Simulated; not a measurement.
The cluster GeC6⁺. The state is a doublet with charge 1. Geometry PBE0-D4/def2-SVP; atoms count from 1.

Cartesian coordinates in Å:
```
Ge 0.7678 2.2983 0.9691
C 1.0672 -0.9755 0.2682
C -0.3970 1.0010 0.0650
C 0.0101 -1.4749 -0.3765
C -1.1719 -1.2322 -0.8901
C 0.8273 0.3563 0.4955
C -1.1034 0.0270 -0.5312
```

The structure comes from a short search, and lower isomers may exist.

(1) Estimate the Mulliken populations from the PBE0/def2-TZVP orbitals of the program.

(2) Where does the spin sit?

(3) And the Mayer bond orders between heavy atoms (over 0.3)?

Answers

(1) 
```csv
atom,charge (e),spin (α − β)
Ge1,0.71,0.05
C2,-0.03,0.82
C3,0.03,0.07
C4,0.21,-0.03
C5,0.06,-0.04
C6,0.02,0.02
C7,0.00,0.11
```
Mulliken values depend strongly on the basis.

(2) Summed by element: Ge 0.05, C 0.95, of 1 unpaired in all. Largest on single atoms: C2 0.82, C7 0.11, C3 0.07.

(3) Ge1–C3 0.63 (1.96 Å); Ge1–C6 0.61 (2.00 Å); C2–C4 1.57 (1.34 Å); C2–C6 1.61 (1.37 Å); C3–C6 0.98 (1.45 Å); C3–C7 1.81 (1.34 Å); C4–C5 1.63 (1.31 Å); C4–C7 0.32 (1.88 Å); C5–C7 1.64 (1.31 Å).
